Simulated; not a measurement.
The numbers below are computed, except where a source is named.
Pa2+, 89 electrons, occupied as [Rn] 5f2 6f1 (not the ground configuration).

Code: a radial shooting solver on a logarithmic mesh with Libxc functionals. Model: scalar-relativistic Kohn-Sham, SCAN, spin-polarised, spherical densities, finite nucleus; open shells are filled with parallel spins first (spin-orbit coupling, left out, can overturn this in heavy ions); meta-GGA in the generalised Kohn-Sham scheme; Fermi nuclear charge, rms radius 5.6995 fm.

Energy parts (eV):
| part | energy |
|---|---|
| total | -739977.79 |
| kinetic | 865375.34 |
| electron-nucleus | -1867266.38 |
| Hartree | 274529.88 |
| exchange-correlation | -12616.63 |

Orbitals (lengths in bohr, moments of r in powers of bohr):
[
 {"orbital": "1s down", "occ.": "1", "eigenvalue (eV)": "-113029.7", "<r>": "0.01388"},
 {"orbital": "1s up", "occ.": "1", "eigenvalue (eV)": "-113029.7", "<r>": "0.01388"},
 {"orbital": "2s up", "occ.": "1", "eigenvalue (eV)": "-21096.16", "<r>": "0.05824"},
 {"orbital": "2s down", "occ.": "1", "eigenvalue (eV)": "-21096.16", "<r>": "0.05824"},
 {"orbital": "2p up", "occ.": "3", "eigenvalue (eV)": "-17600.16", "<r>": "0.05412"},
 {"orbital": "2p down", "occ.": "3", "eigenvalue (eV)": "-17600.15", "<r>": "0.05412"},
 {"orbital": "3s up", "occ.": "1", "eigenvalue (eV)": "-5334.700", "<r>": "0.1502"},
 {"orbital": "3s down", "occ.": "1", "eigenvalue (eV)": "-5334.546", "<r>": "0.1502"},
 {"orbital": "3p up", "occ.": "3", "eigenvalue (eV)": "-4357.088", "<r>": "0.1542"},
 {"orbital": "3p down", "occ.": "3", "eigenvalue (eV)": "-4356.917", "<r>": "0.1542"},
 {"orbital": "3d up", "occ.": "5", "eigenvalue (eV)": "-3489.884", "<r>": "0.1403"},
 {"orbital": "3d down", "occ.": "5", "eigenvalue (eV)": "-3489.736", "<r>": "0.1403"},
 {"orbital": "4s up", "occ.": "1", "eigenvalue (eV)": "-1370.201", "<r>": "0.3258"},
 {"orbital": "4s down", "occ.": "1", "eigenvalue (eV)": "-1370.068", "<r>": "0.3258"},
 {"orbital": "4p up", "occ.": "3", "eigenvalue (eV)": "-1049.422", "<r>": "0.3502"},
 {"orbital": "4p down", "occ.": "3", "eigenvalue (eV)": "-1049.296", "<r>": "0.3502"},
 {"orbital": "4d up", "occ.": "5", "eigenvalue (eV)": "-719.4631", "<r>": "0.3641"},
 {"orbital": "4d down", "occ.": "5", "eigenvalue (eV)": "-719.3100", "<r>": "0.3641"},
 {"orbital": "4f up", "occ.": "7", "eigenvalue (eV)": "-369.2330", "<r>": "0.3624"},
 {"orbital": "4f down", "occ.": "7", "eigenvalue (eV)": "-368.9959", "<r>": "0.3623"},
 {"orbital": "5s up", "occ.": "1", "eigenvalue (eV)": "-315.6838", "<r>": "0.6834"},
 {"orbital": "5s down", "occ.": "1", "eigenvalue (eV)": "-315.3194", "<r>": "0.6831"},
 {"orbital": "5p up", "occ.": "3", "eigenvalue (eV)": "-217.6432", "<r>": "0.7683"},
 {"orbital": "5p down", "occ.": "3", "eigenvalue (eV)": "-217.0738", "<r>": "0.7676"},
 {"orbital": "5d up", "occ.": "5", "eigenvalue (eV)": "-112.1439", "<r>": "0.9072"},
 {"orbital": "5d down", "occ.": "5", "eigenvalue (eV)": "-111.1386", "<r>": "0.9062"},
 {"orbital": "6s up", "occ.": "1", "eigenvalue (eV)": "-63.8173", "<r>": "1.505"},
 {"orbital": "6s down", "occ.": "1", "eigenvalue (eV)": "-63.2367", "<r>": "1.518"},
 {"orbital": "6p up", "occ.": "3", "eigenvalue (eV)": "-40.0588", "<r>": "1.825"},
 {"orbital": "6p down", "occ.": "3", "eigenvalue (eV)": "-39.4835", "<r>": "1.827"},
 {"orbital": "5f up", "occ.": "2", "eigenvalue (eV)": "-19.7007", "<r>": "1.492"},
 {"orbital": "6f up", "occ.": "1", "eigenvalue (eV)": "-6.0605", "<r>": "6.134"}
]

The highest occupied level is 6f up at -6.060 eV. Spin moment in Bohr magnetons: 3.

Empty levels of this run are not shown, since the potential may be unsettled where no density lies.

The run behind this took 0.27 s of wall time on one thread (processor not recorded).
